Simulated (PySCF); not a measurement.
Give a GFN2-xTB geometry of InChI=1S/C6H6F5/c1-2-3-4-5(7,8)6(9,10)11/h2-4H,1H3/q+1/b4-3-. (Charge +1.)

```xyz
17
C6H6F5 angstrom
C      2.687    0.446   -0.257
C      1.315    0.066   -0.209
C      0.771   -0.732    0.816
C     -0.538   -1.075    0.954
C     -1.681   -0.624    0.105
F     -2.719   -1.462    0.183
F     -1.370   -0.479   -1.201
C     -2.155    0.808    0.617
F     -2.464    0.758    1.901
F     -3.174    1.245   -0.078
F     -1.127    1.654    0.468
H      3.300    0.067    0.557
H      3.113    0.175   -1.237
H      2.759    1.544   -0.329
H      0.673    0.414   -1.012
H      1.457   -1.106    1.570
H     -0.855   -1.688    1.793
```

Orientation and origin are arbitrary. Atoms count from 1 in this order. C4 (carbon bonded to 2 C and H) is planar (angles 127.1°, 120.0° and 112.7°, sum 359.9°, 0.03 Å off the plane of its three neighbours). The C–F distances run from 1.309 Å (C8–F10, drawn single) to 1.350 Å (C5–F7, drawn single), a spread of 0.041 Å. The C–C distances run from 1.361 Å (C3=C4, drawn double in one of several resonance forms) to 1.593 Å (C5–C8, drawn single), a spread of 0.232 Å. C3 (carbon bonded to 2 C and H) is planar (angles 126.0°, 117.2° and 116.8°, sum 360.0°, 0.00 Å off the plane of its three neighbours).

Bonds between heavy atoms (Å): C1–C2 1.425, C2–C3 1.408, C3=C4 1.361, C4–C5 1.493, C5–F6 1.336, C5–F7 1.350, C5–C8 1.593, C8–F9 1.321, C8–F10 1.309, C8–F11 1.340.

The geometry is computed with GFN2-xTB (gas phase).

Point group: C1 (no symmetry element, even within 0.4 Å). Whether it is a minimum is left open (no frequencies). Torsions: C1–C2–C3–C4 177°, C3–C4–C5–F6 158°.

One conformer stands for the species.

The PBE0/pcSseg-1 NMR shielding run behind this (17 atoms in its input) took 42 s on one thread (processor not recorded).
